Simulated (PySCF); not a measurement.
## Telling isomers of C$_{4}$H$_{8}$N$_{2}$Si$_{2}$ apart by NMR

- GFN2-xTB structure
- NMR shieldings at PBE0/pcSseg-1/GIAO
- program: PySCF 2.14.0 with density-fitted response routines
- in vacuum, relativity neglected, one computed conformer, one averaged value for each set of equivalent atoms

Scale: TMS for ¹H (σ = 31.72 ppm), ¹³C (σ = 186.93 ppm) (reference shieldings calculated alike). Where no couplings were computed, multiplicities follow the n + 1 count of equivalent neighbours, and m marks all less simple cases (inequivalent or close neighbours, rings, F or P nearby). Shifts are as computed. Against solution values, carbons near 30 ppm lie about +3 ppm off and those near 130 ppm about +5 ppm. Of 1309 compounds with measured shifts, 239 miss one by over three times the rms of a fit or turn the order of signals round; such compounds aren't used in these exercises. OH and NH positions are gas-phase values without hydrogen bonding to other molecules.

(1) Tabulate the signals of `CC1=C[SiH2]N[Si@H]1C#N`, `C=N[SiH2][SiH2]/C=C\C#N`, `CC#C[SiH2][Si@@H](N)C#N`, `C=N[C@H]1[SiH2][C@H](C#N)[SiH2]1` and their relative energies.

(2) What is the quickest way to tell CC1=C[SiH2]N[Si@H]1C#N from CC#C[SiH2][Si@@H](N)C#N?

(3) What is the quickest way to tell CC1=C[SiH2]N[Si@H]1C#N from C=N[C@H]1[SiH2][C@H](C#N)[SiH2]1?

(4) What is the quickest way to tell C=N[SiH2][SiH2]/C=C\C#N from CC#C[SiH2][Si@@H](N)C#N?

Answers

(1) 
| SMILES | carbon types | δC | δH | E rel. (kcal/mol) |
| --- | --- | --- | --- | --- |
| CC1=C[SiH2]N[Si@H]1C#N | 2×C 1×CH 1×CH3 | 165.9, 148.2, 125.7, 26.8 | 7.02 (m, 1H), 5.36 (m, 1H), 5.30 (s, 1H), 5.29 (m, 1H), 2.37 (s, 3H), -0.13 (br s, 1H) | 0.0 |
| C=N[SiH2][SiH2]/C=C\C#N | 1×C 2×CH 1×CH2 | 177.5, 163.4, 124.9, 124.3 | 8.82 (m, 1H), 8.80 (m, 1H), 7.50 (m, 1H), 6.29 (d, 1H), 5.41 (t, 2H), 4.27 (m, 2H) | 63.6 |
| CC#C[SiH2][Si@@H](N)C#N | 3×C 1×CH3 | 127.5, 118.5, 74.4, 6.4 | 4.92 (m, 1H), 4.44 (m, 1H), 4.40 (m, 1H), 2.16 (s, 3H), 0.85 (br s, 2H) | 42.8 |
| C=N[C@H]1[SiH2][C@H](C#N)[SiH2]1 | 1×C 2×CH 1×CH2 | 149.7, 123.9, 61.7, -4.3 | 7.49 (d, 1H), 6.90 (d, 1H), 5.11 (m, 2H), 4.82 (m, 2H), 3.89 (m, 1H), 2.35 (m, 1H) | 57.4 |

Energies are electronic energies at PBE0/pcSseg-1 on these geometries, without zero-point or thermal terms, each for the one conformer computed, which needn't be the lowest.

(2) Both give the same number of carbon signals, but DEPT or the intensities differ. The first has an alkene CH at 148.2 ppm, the second an alkyne carbon (C) at 74.4 ppm. Their most deshielded carbons lie at 165.9 and 127.5 ppm. In the proton spectra the most deshielded non-exchanging signals are 7.02 (m, 1H) and 4.92 (m, 1H).

(3) Both give the same number of carbon signals, but DEPT or the intensities differ. The first has an alkene CH at 148.2 ppm, the second a C=N carbon (CH2) at 149.7 ppm. Their most deshielded carbons lie at 165.9 and 149.7 ppm. In the proton spectra the most deshielded non-exchanging signals are 7.02 (m, 1H) and 7.49 (d, 1H).

(4) Both give the same number of carbon signals, but DEPT or the intensities differ. The first has a C=N carbon (CH2) at 177.5 ppm, the second a propargylic methyl carbon (CH3) at 6.4 ppm. Their most deshielded carbons lie at 177.5 and 127.5 ppm. In the proton spectra the most deshielded non-exchanging signals are 8.82 (m, 1H) and 4.92 (m, 1H).

Time and hardware: 4 timed runs behind this (PBE0/pcSseg-1 NMR shielding; inputs of 16 atoms) needed 32 to 72 s of wall time each, on one thread of Arm Neoverse N1 or Arm Neoverse V1. The hosts were shared with other jobs, which can slow a run.
